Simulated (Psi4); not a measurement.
Intended: p-cresol (C$_{7}$H$_{8}$O), singlet, geometry from GFN2-xTB, HF/6-31G run with Psi4.

Psi4 was given this input:
```
memory 2 GB

molecule {
0 1
  C    -2.83485466    0.11645217    0.39917449
  C    -1.35119902    0.04253937    0.19543320
  C    -0.48079655    0.69822704    1.05464705
  C     0.88746555    0.65034956    0.85778854
  C     1.41233797   -0.06087735   -0.21302987
  O     2.75310773   -0.13806513   -0.44684273
  C     0.54999479   -0.72197732   -1.08106165
  C    -0.81332749   -0.66596930   -0.87292005
  H    -3.32025483   -0.78818912    0.04028342
  H    -3.07584159    0.25269851    1.45093519
  H    -3.24713136    0.96147983   -0.15374877
  H    -0.87489984    1.25504510    1.89283045
  H     1.55226643    1.16616706    1.53910024
  H     3.22889816    0.36194627    0.22698678
  H     0.96800090   -1.27300046   -1.90846528
  H    -1.47362327   -1.18409113   -1.55337055
}

set basis 6-31g
set max_iter df

energy('scf')
print_variables()
```

Output, abridged:

```
Error: option MAX_ITER is not contained in the list of available options.

Error: option MAX_ITER is not contained in the list of available options.

Did you mean? MAXITER

Did you mean? MAXITER

Traceback (most recent call last):
  File "psi4", line 375, in <module>
  File "<string>", line 36, in <module>

RuntimeError:
Fatal Error: MAX_ITER is not a valid option.
The most recent 5 function calls were:

psi::PsiException::PsiException(std::__cxx11::basic_string<char, std::char_traits<char>, std::allocator<char> >, char const*, int)

Printing out the relevant lines from the Psithon --> Python processed input file:
      H     0.96800090   -1.27300046   -1.90846528
      H    -1.47362327   -1.18409113   -1.55337055
    """)
    core.IO.set_default_namespace("")
    core.set_global_option("BASIS", "6-31g")
--> core.set_global_option("MAX_ITER", "df")
    energy('scf')
    print_variables()

!----------------------------------------------------------------------------------!
!                                                                                  !
! Fatal Error: MAX_ITER is not a valid option.                                     !
! The most recent 5 function calls were:                                           !
! psi::PsiException::PsiException(std::__cxx11::basic_string<char,                 !
!     std::char_traits<char>, std::allocator<char> >, char const*, int)            !
!                                                                                  !
!----------------------------------------------------------------------------------!
```

Problem. Why isn't this the intended calculation, and what should change?

Solution. An option was typed that Psi4 doesn't have. The program stops before any SCF cycle: `Fatal Error: MAX_ITER is not a valid option.`. Mend: drop it, or use the name from the manual with a value that fits.
```diff
 set basis 6-31g
-set max_iter df
```
The mended run converges to -344.46483 Eh.
